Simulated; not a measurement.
Valence configurations of Fm (all share [Rn]). Method: Dirac Kohn-Sham, PBEsol, spin-unpolarised, spherical densities, finite nucleus; open shells are shared between the two j in proportion to 2j + 1; Fermi nuclear charge, rms radius 5.89 fm (estimated from 0.836 A^(1/3) + 0.57 fm); computed with a radial shooting solver on a logarithmic mesh with Libxc functionals. Energies are relative to 5f12 7s2; eigenvalues in eV.

valence           E (eV)  e(5f5/2)  e(5f7/2)  e(6d3/2)  e(6d5/2)  e(7p1/2)
5f12 7s2           0.000    -5.991    -4.033         -         -         -
5f11 7s2 7p1       6.990   -13.314   -11.243         -         -    -2.680
5f11 6d1 7s2       6.079   -10.692    -8.627    -2.051    -1.429         -
5f12 7s1 7p1       3.342    -7.835    -5.874         -         -    -2.187
5f11.5 7s2 7p0.5   2.727    -9.604    -7.590         -         -    -2.018
5f9 6d3 7s2       28.826   -19.740   -17.466    -4.069    -3.073         -
5f12 6d0.5 7s1.5   1.754    -6.005    -4.048    -0.879    -0.507         -
5f12 6d1 7s1       3.505    -6.045    -4.088    -0.967    -0.601         -
5f11 6d1 7s1 7p1   9.934   -12.346   -10.279    -3.310    -2.609    -2.516

NIST lists [Rn] 5f12 7s2 as the ground configuration; this level of theory agrees among the configurations tried. The energies are those of spherical spin-averaged densities, not of single terms. No valid solution was reached for [Rn] 5f13 7s1.

Time and hardware: 10 timed runs behind this (1 unconverged or failed) lasted 0.17 to 1.6 s of wall time each (median 0.17 s), on one thread (processor not recorded).
